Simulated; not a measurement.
The numbers below are computed, except where a source is named.
All-electron atom: Np+ in [Rn] 5f4 6d1 7s1.

Level of theory: Dirac Kohn-Sham, BLYP, spin-unpolarised, spherical densities, point nucleus; open shells are shared between the two j in proportion to 2j + 1 (a radial shooting solver on a logarithmic mesh with Libxc functionals).

Energy parts (eV):
part                       energy
total                  -785878.31
kinetic                 970546.79
electron-nucleus      -2034992.57
Hartree                 291889.05
exchange-correlation    -13321.59

Orbitals (lengths in bohr, moments of r in powers of bohr; <r^-3> diverges for s and p1/2):
orbital	occ.	eigenvalue (eV)	<r^2>	<r>	<r^4>	<r^-3>
1s1/2	2	-118954.8	0.0002533	0.01342	1.843e-07	-
2s1/2	2	-22312.02	0.003728	0.05554	0.00002489	-
2p1/2	2	-21516.46	0.002564	0.04493	0.00001421	-
2p3/2	4	-17473.32	0.003729	0.05530	0.00002734	36760
3s1/2	2	-5656.905	0.02413	0.1447	0.0008852	-
3p1/2	2	-5296.592	0.02166	0.1359	0.0007502	-
3p3/2	4	-4362.285	0.02778	0.1546	0.001208	9159
3d3/2	4	-3796.599	0.02081	0.1332	0.0007626	1632
3d5/2	6	-3608.313	0.02244	0.1387	0.0008735	1248
4s1/2	2	-1455.705	0.1117	0.3143	0.01788	-
4p1/2	2	-1293.118	0.1113	0.3125	0.01818	-
4p3/2	4	-1048.176	0.1387	0.3494	0.02802	2430
4d3/2	4	-790.7286	0.1377	0.3457	0.02923	407.0
4d5/2	6	-745.8707	0.1463	0.3566	0.03292	302.7
4f5/2	6	-407.3362	0.1392	0.3449	0.03450	75.20
4f7/2	8	-395.5370	0.1434	0.3503	0.03655	70.28
5s1/2	2	-330.3941	0.4770	0.6531	0.3189	-
5p1/2	2	-266.8229	0.5175	0.6788	0.3821	-
5p3/2	4	-207.9936	0.6450	0.7581	0.5945	581.3
5d3/2	4	-115.2346	0.8140	0.8466	1.001	80.80
5d5/2	6	-106.4903	0.8688	0.8746	1.142	59.22
6s1/2	2	-55.6784	2.312	1.439	7.682	-
6p1/2	2	-37.2097	2.910	1.609	12.59	-
6p3/2	4	-27.5877	3.858	1.851	22.42	90.50
5f5/2	1.71429	-10.6099	2.378	1.383	13.06	6.548
5f7/2	2.28571	-9.6420	2.553	1.429	15.46	5.919
7s1/2	1	-9.4345	15.40	3.709	349.7	-
6d3/2	0.4	-8.1678	9.511	2.855	158.7	5.814
6d5/2	0.6	-7.5614	10.54	3.005	194.9	4.020
7p1/2	0	-6.1123	23.31	4.555	815.7	-
7p3/2	0	-5.1359	29.94	5.168	1331	9.544

The highest occupied level is 6d5/2 at -7.561 eV. The density falls to 0.001 e/bohr^3 at r = 4.76 bohr. For comparison, the ionisation energy in NIST's Atomic Spectra Database is 11.5 eV (semi-empirical). In exact Kohn-Sham theory the highest level is minus the ionisation energy, but local and semilocal functionals leave it too shallow, through self-interaction and a potential that decays too fast; potentials with the right tail come closer.

Beside tabulated values, note that spin-unpolarised runs miss the spin-polarisation part of the exchange energy of open shells.

The run behind this took 0.35 s (wall time) on one thread (processor not recorded).
